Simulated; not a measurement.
Os3+, 73 electrons, occupied as [Xe] 4f14 5d5.

Method: Dirac Kohn-Sham, BP86, spin-unpolarised, spherical densities, finite nucleus; open shells fill j = l - 1/2 first; Fermi nuclear charge, rms radius 5.4126 fm; computed with a radial shooting solver on a logarithmic mesh with Libxc functionals.

Energy parts (eV):
total: -470178.59
kinetic: 533437.47
electron-nucleus: -1175610.56
Hartree: 181301.95
exchange-correlation: -9307.46

Orbitals (lengths in bohr, moments of r in powers of bohr; <r^-3> diverges for s and p1/2):
orbital,occ.,eigenvalue (eV),<r^-3>,<r^2>,<1/r>
1s1/2,2,-73775.02,-,0.0004336,90.41
2s1/2,2,-12864.93,-,0.006585,22.09
2p1/2,2,-12321.82,-,0.004684,22.06
2p3/2,4,-10790.12,17920,0.005879,18.32
3s1/2,2,-3017.088,-,0.04290,8.111
3p1/2,2,-2773.327,-,0.03925,8.027
3p3/2,4,-2439.334,4098,0.04577,7.056
3d3/2,4,-2029.701,711.5,0.03533,6.951
3d5/2,6,-1957.360,599.2,0.03711,6.725
4s1/2,2,-660.6343,-,0.2106,3.418
4p1/2,2,-558.2049,-,0.2162,3.308
4p3/2,4,-479.7464,964.1,0.2505,2.971
4d3/2,4,-311.3885,148.0,0.2696,2.760
4d5/2,6,-296.8567,122.0,0.2823,2.680
5s1/2,2,-121.6285,-,1.133,1.351
5p1/2,2,-89.9312,-,1.353,1.225
4f5/2,6,-83.8619,23.62,0.3756,2.258
4f7/2,8,-81.0539,22.49,0.3870,2.226
5p3/2,4,-77.5497,149.7,1.601,1.107
5d3/2,4,-35.5771,13.22,2.909,0.8154
5d5/2,1,-34.3127,10.68,3.074,0.7905
6s1/2,0,-30.3312,-,6.667,0.5245
6p1/2,0,-23.1118,-,8.928,0.4520
6p3/2,0,-21.3224,22.29,10.26,0.4203

The highest occupied level is 5d5/2 at -34.313 eV. For comparison, the ionisation energy in NIST's Atomic Spectra Database is 41 eV (theoretical). In exact Kohn-Sham theory the highest level is minus the ionisation energy, but local and semilocal functionals leave it too shallow, through self-interaction and a potential that decays too fast; potentials with the right tail come closer.

Beside tabulated values, note that spin-unpolarised runs miss the spin-polarisation part of the exchange energy of open shells.

Timing: the calculation behind this took 0.17 s of wall time on one thread (processor not recorded).
